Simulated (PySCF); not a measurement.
Precursor series Zn NH2-N(CH3)2. Isolated molecules, 0 K electronic values unless said otherwise. One relaxed conformer stands for each flexible species; it need not be the lowest.

The LUMO from two functionals at the same geometries (PBE-D3(BJ)/def2-SVP), both in PySCF: PBE-D3(BJ)/def2-TZVP and TPSSh-D3(BJ)/def2-TZVP. 

```json
[
 {"species": "0 of 2 NH2 replaced by N(CH3)2 ([Zn(NH2)2])", "PBE-D3(BJ)/def2-TZVP (eV)": "-1.22", "TPSSh-D3(BJ)/def2-TZVP (eV)": "-0.74"},
 {"species": "1 of 2 NH2 replaced by N(CH3)2 ([Zn(NH2)(N(CH3)2)])", "PBE-D3(BJ)/def2-TZVP (eV)": "-1.20", "TPSSh-D3(BJ)/def2-TZVP (eV)": "-0.70"},
 {"species": "2 of 2 NH2 replaced by N(CH3)2 ([Zn(N(CH3)2)2])", "PBE-D3(BJ)/def2-TZVP (eV)": "-1.11", "TPSSh-D3(BJ)/def2-TZVP (eV)": "-0.57"}
]
```

Over these rows, drawn at random from the members with no instability flagged (it was tested for open shells, ions and some series alone), PBE minus TPSSh-D3(BJ): mean -0.51 eV, from -0.54 eV to -0.48 eV.
